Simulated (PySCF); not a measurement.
A mixed set of molecules. Method: PySCF, TDDFT B3LYP/def2-SVPD, vertical, gas phase, core orbitals frozen in the response, def2 core potentials past Kr. Geometries: PBE0-D3(BJ)/def2-SVP; one conformer of each isolated species. Triplets are in the Tamm–Dancoff approximation. Atoms past krypton carry core potentials; spin–orbit coupling is left out.

Question: Rank by computed HOMO–LUMO gap, lowest first.
A. `CC#CCC`
B. `[C@@H]1(C=C1C)C`
C. `C=CNC(=O)COC`
D. `[CH3][GeH2][NH]C(C)C`
E. `C=[CH][Cu]<-[AsH3]`
F. `B[c-]12->[Hf+]345([Cl])([Cl])([Cl])<-[cH]([cH]->3[cH]->41)[cH]->52`
G. `Cl[c-]12->[Hf+]345([Cl])([Cl])([Cl])<-[cH]([cH]->3[cH]->41)[cH]->52`

Answer: E (4.69 eV), F (4.99 eV), G (5.43 eV), C (5.84 eV), D (6.48 eV), B (6.78 eV), A (7.26 eV).

```tsv
SMILES	gap (eV)	S1 (eV)	f (S1)	LUMO (eV)	α (au)	HOMO (eV)	S1 mainly
C=[CH][Cu]<-[AsH3]	4.69	3.82	0.019	-1.09	89.7	-5.78	H→L (98%)
B[c-]12->[Hf+]345([Cl])([Cl])([Cl])<-[cH]([cH]->3[cH]->41)[cH]->52	4.99	4.15	0.005	-2.98	146.6	-7.98	H→L (97%)
Cl[c-]12->[Hf+]345([Cl])([Cl])([Cl])<-[cH]([cH]->3[cH]->41)[cH]->52	5.43	4.49	0.003	-2.18	144.6	-7.61	H→L (94%)
C=CNC(=O)COC	5.84	5.10	0.001	-0.75	82.8	-6.59	H-1→L (92%)
[H][Ge]([H])([CH3])[NH]C(C)C	6.48	5.56	0.008	0.26	90.9	-6.22	H→L (84%)
CC1=C[C@@H]1C	6.78	6.22	0.002	0.16	60.6	-6.62	H-1→L (91%)
CC#CCC	7.26	6.25	0.001	0.39	63.4	-6.88	H→L (81%)
```

H and L stand for HOMO and LUMO.

Time and hardware: 7 timed runs behind this (TDDFT B3LYP/def2-SVPD; inputs of 10 to 19 atoms) took 44 s to 8.9 min of wall time each (median 2 min), on one thread of various Arm Neoverse and Intel Xeon processors (where recorded). Some hosts were shared with other jobs, which can slow a run.
